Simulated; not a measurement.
A geometry relaxed with B3LYP-D3(BJ)/def2-TZVP, charge 0, multiplicity 3:

```xyz
5

N      1.6963     0.0468     0.2580
Si    -0.0713    -0.0020    -0.0108
H     -0.4979     1.2870    -0.6067
H     -0.3817    -1.1204    -0.9334
H     -0.7454    -0.2115     1.2930
```

Task: Write the SMILES and the bond lengths and angles.

Result: `[N][SiH3]`
Bonded distances (Å): N1–Si2 1.789, Si2–H3 1.483, Si2–H4 1.483, Si2–H5 1.483. Bond angles (°): N1–Si2–H3 108.7, N1–Si2–H4 108.7, N1–Si2–H5 108.7, H3–Si2–H4 110.2, H3–Si2–H5 110.2, H4–Si2–H5 110.2.
